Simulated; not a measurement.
U2+, 90 electrons, occupied as [Rn] 5f4.

Method: Dirac Kohn-Sham, PBEsol, spin-unpolarised, spherical densities, finite nucleus; open shells fill j = l - 1/2 first; Fermi nuclear charge, rms radius 5.8571 fm; computed with a radial shooting solver on a logarithmic mesh with Libxc functionals.

Energy parts (eV):
part                       energy
total                  -763480.56
kinetic                 933412.89
electron-nucleus      -1968237.80
Hartree                 284171.65
exchange-correlation    -12827.30

Orbitals (lengths in bohr, moments of r in powers of bohr):
orbital  occ.  eigenvalue (eV)       <r^4>   <1/r>
1s1/2       2        -115617.3   1.965e-07   122.4
2s1/2       2        -21602.05  0.00002666   30.95
2p1/2       2        -20855.11  0.00001521   30.94
2p3/2       4        -17030.35  0.00002872   22.79
3s1/2       2        -5458.776   0.0009482   11.27
3p1/2       2        -5113.722   0.0008026   11.18
3p3/2       4        -4232.608    0.001275   9.028
3d3/2       4        -3676.896   0.0008073   8.933
3d5/2       6        -3497.989   0.0009219   8.497
4s1/2       2        -1396.237     0.01927   4.830
4p1/2       2        -1239.794     0.01959   4.724
4p3/2       4        -1010.017     0.02988   3.981
4d3/2       4        -758.3420     0.03140   3.802
4d5/2       6        -716.0584     0.03529   3.649
4f5/2       6        -385.2292     0.03780   3.382
4f7/2       8        -374.2157     0.04002   3.324
5s1/2       2        -316.3929      0.3504   2.142
5p1/2       2        -255.5163      0.4218   2.031
5p3/2       4        -201.1823      0.6518   1.755
5d3/2       4        -111.7439       1.131   1.529
5d5/2       6        -103.7305       1.291   1.471
5f5/2       4         -13.4575       20.16  0.8890
5f7/2       0         -12.6930       23.71  0.8612
6s1/2       2         -57.5772       8.868  0.8920
6p1/2       2         -40.3280       14.63  0.7861
6p3/2       4         -31.8021       25.07  0.6729

The highest occupied level is 5f5/2 at -13.458 eV. For comparison, the ionisation energy in NIST's Atomic Spectra Database is 19.8 eV (measured). In exact Kohn-Sham theory the highest level is minus the ionisation energy, but local and semilocal functionals leave it too shallow, through self-interaction and a potential that decays too fast; potentials with the right tail come closer. The density falls to 0.001 e/bohr^3 at r = 3.84 bohr.

Beside tabulated values, note that spin-unpolarised runs miss the spin-polarisation part of the exchange energy of open shells.

Timing: the run behind this took 0.18 s on one thread (processor not recorded).
